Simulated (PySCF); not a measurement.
The aim was a calculation of CF$_{3}$ (SMILES F[C](F)F), doublet, at a GFN2-xTB geometry with DF-MP2/def2-SVP (PySCF).

The PySCF input:
```python
from pyscf import gto, scf, mp

mol = gto.Mole()
mol.atom = '''
    C     0.00552219   -0.00298219    0.30912126
    F    -0.01695572    1.26531231   -0.05621217
    F     1.10173441   -0.61785050   -0.09436407
    F    -1.08846015   -0.64547368   -0.05550460
'''
mol.basis = 'def2-svp'
mol.spin = 1
mol.verbose = 3
mol.build()

mf = scf.UHF(mol)
mf = mf.density_fit(auxbasis='def2-universal-jkfit')
mf.kernel()

pt = mp.MP2(mf, frozen=[1, 2, 3, 4])
pt.kernel()
print('E(MP2) = %.10f' % pt.e_tot)
```

Output, abridged:

```
converged SCF energy = -335.859559792644  <S^2> = 0.75404505  2S+1 = 2.004041
E(DFUMP2) = -336.462939093029  E_corr = -0.603379300384384
E(SCS-DFUMP2) = -336.43233944806  E_corr = -0.572779655416207
E(MP2) = -336.4629390930
```

Problem. Find the mistake and give the fix.

Solution. The frozen orbitals were listed from 1, but PySCF counts from 0. The run ends without an error, but with the wrong result: -336.46294 Eh against -336.51596 Eh for the correct input (33.27 kcal/mol). Signs: MP2 correlation energy -0.6034 Eh in place of -0.6564 Eh. Mend: frozen=4.
```diff
-pt = mp.MP2(mf, frozen=[1, 2, 3, 4])
+pt = mp.MP2(mf, frozen=4)
 pt.kernel()
```
